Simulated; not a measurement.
Consider the ligand exchange at the Al–S bond: `CC(C)[S][Al]([CH3])[CH3]` + `OBCl` → `[CH3][Al]([CH3])[O]BCl` + `CC(C)S`.

Gas-phase electronic energies from the program, PBE0-D4/def2-TZVP geometries. CCSD(T)/CBS adds triple-zeta CCSD(T) − MP2 to the extrapolated MP2 energy (def2 sets, frozen cores). This one scheme is used for every species. DFT in def2-TZVPP. B3LYP here is the variant with VWN-RPA as its local correlation; programs differ in this. One conformer a species, not always the lowest. Close contacts that the SMILES don't draw, and that count in the energies: Cl···Al 2.55 Å in `[CH3][Al]([CH3])[O]BCl`.

`CC(C)[S][Al]([CH3])[CH3]`:

```xyz
20

C    -2.070    1.639    1.184
C    -1.240    0.457    0.720
C    -2.037   -0.834    0.726
S    -0.606    0.818   -0.971
Al    1.357   -0.135   -0.995
C     2.006   -1.027    0.620
C     2.370   -0.009   -2.655
H    -2.922    1.798    0.518
H    -2.457    1.455    2.191
H    -1.480    2.557    1.203
H    -0.374    0.350    1.378
H    -2.878   -0.769    0.032
H    -1.422   -1.685    0.429
H    -2.433   -1.029    1.728
H     2.924   -1.588    0.424
H     2.231   -0.300    1.407
H     1.270   -1.722    1.033
H     1.844    0.563   -3.422
H     3.342    0.466   -2.487
H     2.575   -1.005   -3.062
```

`OBCl`:

Z-matrix (Å, degrees):
```
B
O 1 1.340
Cl 1 1.766 2 121.0
H 1 1.189 2 119.8 3 -180.0
H 2 0.963 1 113.9 3 -0.0
```

`[CH3][Al]([CH3])[O]BCl`:

Cartesian coordinates in Å:
```
C 0.426 1.872 -0.545
Al 0.189 0.012 -0.034
C 0.541 -1.542 -1.145
O 0.232 -0.297 1.740
B -1.002 -0.409 2.135
Cl -2.234 -0.206 0.739
H -0.019 2.080 -1.523
H 1.490 2.123 -0.621
H -0.019 2.559 0.179
H 0.159 -2.464 -0.699
H 0.090 -1.438 -2.137
H 1.617 -1.676 -1.299
H -1.470 -0.613 3.209
```

`CC(C)S`:

Cartesian coordinates in Å:
```
C -1.013 -0.517 0.690
C 0.122 -0.430 -0.313
C 0.317 0.979 -0.843
S 1.670 -1.126 0.351
H -1.154 -1.539 1.043
H -0.808 0.116 1.558
H -1.949 -0.170 0.239
H -0.091 -1.100 -1.153
H -0.603 1.342 -1.311
H 0.570 1.664 -0.029
H 1.122 1.019 -1.579
H 1.818 -0.237 1.348
```

```tsv
level	ΔE (kcal/mol)
PBE-D4	-9.2
B3LYP-D4	-10.5
PBE	-9.4
MP2/def2-TZVPP	-10.7
CCSD/def2-TZVPP	-11.2
CCSD(T)/def2-TZVPP	-11.1
HF/def2-QZVPP	-11.2
SCS-MP2/def2-QZVPP	-11.5
```

(1) What does CCSD(T)/CBS give? (Best estimate.)

Largest T1 diagnostic among the species: 0.012.

## Answers

(1) The program gave: -11.0 kcal/mol. The listed levels differ from it by 1.8, 0.5, 1.6, 0.3, -0.2, -0.1, -0.2, -0.5 kcal/mol.

CCSD(T)/CBS has its own doubt, a few kJ/mol and more with outer-core shells, so smaller differences from it don't rank the levels.

Wall times of runs on species here (5 to 20 atoms): PBE0-D4/def2-TZVPP single point (4 runs), 0.95 to 2.1 s each on 2 to 4 threads, plus one NVIDIA H100 GPU for 2 of the runs; PBE-D4/def2-TZVPP single point (4 runs), 0.9 to 3 s each on 2 to 4 threads, plus one NVIDIA H100 GPU for 2 of the runs; MP2/def2-QZVPP single point (3 runs), 3.3 to 14 s each on 2 to 4 threads, plus one NVIDIA H100 GPU for 2 of the runs; CCSD(T)/def2-TZVPP single point (4 runs), 4.3 to 59 s each on 2 to 4 threads, plus one NVIDIA H100 GPU for 2 of the runs; PBE0-D4/def2-TZVP vibrational analysis (2 runs), 42 to 93 s each on 2 to 4 threads; CCSD(T)/def2-QZVPP single point, 4.8 min on 2 threads. The processor was AMD EPYC 7R13 (where recorded). Some hosts and some GPUs were shared with other jobs. The program was a development build.
